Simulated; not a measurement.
`[SiH3]N[CH2][GeH3]` + `C[AsH]C` → `C[As](C)[SiH3]` + `N[CH2][GeH3]` at 700 K and 1 bar (ligand exchange at the Si–N bond).

Program: an electronic-structure code. Geometries: PBE0-D4/def2-TZVP. ΔE: electronic, gas phase. CCSD(T)/CBS adds triple-zeta CCSD(T) − MP2 to the extrapolated MP2 energy (def2 sets, frozen cores). For As, Ge outer-core shells are correlated without core-valence functions, which leaves a few kJ/mol of doubt a bond. Scalar relativity is left out up to krypton. One conformer a species, not always the lowest.

```json
{"species": "`[SiH3]N[CH2][GeH3]`", "CCSD(T)/CBS energy (Eh)": "-2463.35379", "H − E (kJ/mol)": "333.3", "S (J/(mol·K))": "508.4"}
{"species": "`C[AsH]C`", "CCSD(T)/CBS energy (Eh)": "-2315.32263", "H − E (kJ/mol)": "279.0", "S (J/(mol·K))": "405.7"}
{"species": "`C[As](C)[SiH3]`", "CCSD(T)/CBS energy (Eh)": "-2605.61324", "H − E (kJ/mol)": "350.9", "S (J/(mol·K))": "506.0"}
{"species": "`N[CH2][GeH3]`", "CCSD(T)/CBS energy (Eh)": "-2173.05667", "H − E (kJ/mol)": "269.6", "S (J/(mol·K))": "407.9"}
```

H − E and S are ideal-gas, rigid-rotor, harmonic terms from PBE0-D4/def2-TZVP, for one conformer and one mirror image of each species. 1 Eh = 2625.50 kJ/mol, R = 8.31446 J/(mol·K).

Question: By hand: ΔE, ΔH, ΔS and ΔG.

Answer: ΔE = (-2605.61324) + (-2173.05667) − (-2463.35379) − (-2315.32263) = 0.00651 Eh = 17.1 kJ/mol. Δ(H − E) = 350.9 + 269.6 − 333.3 − 279.0 = 8.2, so ΔH = 25.3 kJ/mol. ΔS = 506.0 + 407.9 − 508.4 − 405.7 = -0.2 J/(mol·K). ΔG = 25.3 − 700 × (-0.2)/1000 = 25.4 kJ/mol.

Question: By hand: the equilibrium constant, and the temperature at which ΔG would vanish if ΔH and ΔS stayed fixed.

Answer: log₁₀ K = −ΔG/(RT ln 10) = -1.9. ΔH and −TΔS have one sign here, so there is no such temperature. One of them is within its doubt of zero, so this could turn.

The number of gas molecules stays the same, so ΔS is small and ΔH decides. A doubt of 5 kJ/mol in ΔE shifts log₁₀ K by 0.4 here. Other conformers and mirror images would add mixing entropy, several J/(mol·K) or more a flexible species. Modes under 60 cm⁻¹, often nearly free rotors, make the harmonic entropy too high. These are equilibria of isolated gas molecules and say nothing of rates. Largest T1 diagnostic: 0.011 (customary marks: 0.02 for closed shells, 0.045 for open ones).

Wall-clock times of runs on species here (10 to 13 atoms): PBE0-D4/def2-TZVP relaxation (4 runs), 21 to 52 s each; PBE0-D4/def2-TZVP vibrational analysis (4 runs), 2 to 3.1 min each. They ran on 2 to 4 threads of Arm Neoverse V1 or Intel Xeon Platinum 8488C (where recorded). Some hosts were shared with other jobs. The program was a development build.
